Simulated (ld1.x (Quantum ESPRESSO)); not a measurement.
Which change was made? (Se, RRKJ)

selenium, norm-conserving RRKJ (Kleinman–Bylander form), made with ld1.x (Quantum ESPRESSO) 7.5 (Wu–Cohen, scalar-relativistic). Core [Ar] 3d10, reference 4s2 4p4. Waves: 4p (bound): rc 1.70 bohr; 4s (bound): rc 1.30 bohr. Local part: the s channel. Core correction: a·sin(br)/r model core inside 0.90 bohr. rho0 = 0.001.

Cutoffs, loose and tight: the cutoffs (Ry, on a coarse ladder) from which the occupation-weighted sum of valence levels, in a spherical-Bessel basis at the reference potential, stays within 10 and 1 mRy of its value at 400 Ry. They do not see the model core or the augmentation charge, which bear on the density cutoff. Test errors are all-electron minus pseudo excitation energies from the reference, over the configurations 4s2 4p3; 4s2 4p2; 4s2 4p1; 4s2 4p3.5; 4s2 4p0; 4s2 4p4.3; 4s1 4p4; variants that change the core or the reference have their own tests.

The base gives: outcome: generated; cutoff, loose: 45 Ry; cutoff, tight: 90 Ry; bound ghosts: none; largest test error (meV): -86.

Problem. After one change the result is: outcome: generated; cutoff, loose: 50 Ry; cutoff, tight: 90 Ry; bound ghosts: p; largest test error (meV): -136. Which change was it?
A. core [Ar], valence charge 16; reference 3d10 4s2 4p4; waves now 4s (bound): rc 1.20 bohr; 3d (bound): rc 1.15 bohr; 4p (bound): rc 1.55 bohr; local potential the p channel; core correction none
B. wave 4p (bound): rc 1.70 bohr becomes 4p (bound): rc 1.38 bohr
C. reference 4s2 4p3.5
D. type PAW; waves now 4s (bound): rcut 1.15, rcutus 1.30 bohr; 4s channel at -0.65 Ry: rcut 1.15, rcutus 1.30 bohr; 4p (bound): rcut 1.50, rcutus 1.70 bohr; 4p channel at 0.4 Ry: rcut 1.50, rcutus 1.70 bohr; local potential all-electron potential smoothed inside 1.55 bohr (lloc = -2); augmentation BESSEL, radius 1.25 bohr; rho0 0

Solution. B. The others give: reference 4s2 4p3.5 → outcome: generated; cutoff, loose: 45 Ry; cutoff, tight: 90 Ry; bound ghosts: none; largest test error (meV): -48 | type PAW; waves now 4s (bound): rcut 1.15, rcutus 1.30 bohr; 4s channel at -0.65 Ry: rcut 1.15, rcutus 1.30 bohr; 4p (bound): rcut 1.50, rcutus 1.70 bohr; 4p channel at 0.4 Ry: rcut 1.50, rcutus 1.70 bohr; local potential all-electron potential smoothed inside 1.55 bohr (lloc = -2); augmentation BESSEL, radius 1.25 bohr; rho0 0 → outcome: failed: new_paw_hamiltonian: negative rho | core [Ar], valence charge 16; reference 3d10 4s2 4p4; waves now 4s (bound): rc 1.20 bohr; 3d (bound): rc 1.15 bohr; 4p (bound): rc 1.55 bohr; local potential the p channel; core correction none → outcome: failed: compute_chi: n is too large.

Timing: 5 timed runs behind this (2 unconverged or failed) lasted 0.64 to 4 s of wall time each (median 2.7 s), on one thread (processor not recorded).
